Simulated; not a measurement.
Values are calculated unless marked as measured or tabulated.
All-electron atom: Pu15+ in [Xe] 4f14 5d10 6s1.

Level of theory: Dirac Kohn-Sham, PBE, spin-unpolarised, spherical densities, point nucleus (a radial shooting solver on a logarithmic mesh with Libxc functionals).

Energy parts (eV):
part                       energy
total                  -806305.96
kinetic                1002409.87
electron-nucleus      -2073387.31
Hartree                 277962.59
exchange-correlation    -13291.12

Orbitals (lengths in bohr, moments of r in powers of bohr; <r^-3> diverges for s and p1/2; r(90%) holds 90 % of the orbital's charge):
orbital  occ.  eigenvalue (eV)  <r^-3>  r(90%)      <r^2>  small-component weight
1s1/2       2        -122375.0       -  0.0245  0.0002456                1.34e-01
2s1/2       2        -23259.42       -  0.0866   0.003608                3.18e-02
2p1/2       2        -22445.19       -  0.0749   0.002476                3.19e-02
2p3/2       4        -18180.08   38220  0.0889   0.003640                2.67e-02
3s1/2       2        -6112.894       -   0.210    0.02336                1.09e-02
3p1/2       2        -5744.400       -   0.202    0.02095                1.09e-02
3p3/2       4        -4755.780    9571   0.228    0.02705                9.36e-03
3d3/2       4        -4180.444    1707   0.204    0.02024                9.26e-03
3d5/2       6        -3982.493    1297   0.211    0.02185                8.88e-03
4s1/2       2        -1774.163       -   0.442     0.1077                4.01e-03
4p1/2       2        -1607.368       -   0.445     0.1072                3.91e-03
4p3/2       4        -1346.148    2563   0.496     0.1340                3.32e-03
4d3/2       4        -1083.053   431.2   0.502     0.1325                3.11e-03
4d5/2       6        -1035.308   318.7   0.517     0.1409                2.97e-03
4f5/2       6        -689.5400   79.97   0.520     0.1322                2.63e-03
4f7/2       8        -676.8117   74.65   0.527     0.1362                2.57e-03
5s1/2       2        -596.7770       -   0.890     0.4470                1.35e-03
5p1/2       2        -530.2475       -   0.927     0.4795                1.26e-03
5p3/2       4        -464.2188   652.5    1.03     0.5891                1.07e-03
5d3/2       4        -365.0352   96.55    1.13     0.6980                8.97e-04
5d5/2       6        -354.4607   71.25    1.16     0.7361                8.58e-04
6s1/2       1        -272.6410       -    1.67      1.607                4.93e-04

The highest occupied level is 6s1/2 at -272.64 eV. For comparison, the ionisation energy in NIST's Atomic Spectra Database is 278 eV (theoretical). In exact Kohn-Sham theory the highest level is minus the ionisation energy; the functional's error, spin-orbit coupling or QED terms that a run lacks, the filling of open shells and the uncertainty of a tabulated value can all part the two.

Beside tabulated values, note that spin-unpolarised runs miss the spin-polarisation part of the exchange energy of open shells.

Timing: the calculation behind this needed 0.24 s of wall time on one thread (processor not recorded).
